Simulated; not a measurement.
Reaction (ligand exchange at the Si–S bond): `CN[SiH2]S` + NH₃ → `CN[SiH2]N` + H₂S

Program: an electronic-structure code. Geometries: PBE0-D4/def2-TZVP. ΔE: electronic, gas phase. CBS: MP2 limit from def2 TZ/QZ plus the TZ coupled-cluster correction, frozen cores. This one scheme is used for every species. Functionals use def2-TZVPP. B3LYP here is the variant with VWN-RPA as its local correlation; programs differ in this. Each species was taken in one conformer, which may not be the lowest.

```json
{"level": "r2SCAN-D4", "ΔE (kJ/mol)": "6.6"}
{"level": "B3LYP-D4", "ΔE (kJ/mol)": "2.9"}
{"level": "PBE-QIDH", "ΔE (kJ/mol)": "6.2"}
{"level": "PBE0", "ΔE (kJ/mol)": "8.5"}
{"level": "HF/def2-TZVPP", "ΔE (kJ/mol)": "-5.8"}
{"level": "MP2/def2-QZVPP", "ΔE (kJ/mol)": "5.4"}
{"level": "HF/CBS(def2)", "ΔE (kJ/mol)": "-7.0"}
{"level": "CCSD/CBS(def2)", "ΔE (kJ/mol)": "2.1"}
```

Question: What does CCSD(T)/CBS give? (Estimate.)

Answer: The calculation gave: +4.4 kJ/mol. The listed levels differ from it by 2.2, -1.5, 1.8, 4.1, -10.2, 1.0, -11.4, -2.3 kJ/mol.

Largest T1 diagnostic among the species: 0.010.

In def2-TZVPP, CCSD(T) changes the Hartree–Fock value by +7.7 kJ/mol (the triples alone add +2.2 kJ/mol) and MP2 changes it by +10.1 kJ/mol. From BLYP to BHLYP (50 % exact exchange), in def2-TZVPP and without D4, ΔE moves by −5.0 kJ/mol. Leaving LDA and LC-ωPBE aside and taking each functional with its dispersion term where it has one, the values, not all of them listed here, spread over 15.5 kJ/mol, from CAM-B3LYP-D4 to revPBE-D4. LDA lies −7.0 kJ/mol from PBE without D4.

CCSD(T)/CBS has its own doubt, a few kJ/mol and more with outer-core shells, so smaller differences from it don't rank the levels.

Wall times of runs on species here (3 to 12 atoms): revPBE-D4/def2-TZVPP single point (4 runs), 0.15 to 1.5 s each; LC-wPBE/def2-TZVPP single point (3 runs), 0.75 to 2 s each; PBE0-D4/def2-TZVP relaxation (4 runs), 0.6 to 18 s each; PBE0-D4/def2-TZVP vibrational analysis (4 runs), 2.9 to 99 s each. They ran on 2 to 4 threads of various AMD EPYC and Intel Xeon processors (where recorded). Some hosts were shared with other jobs. The program was a development build.
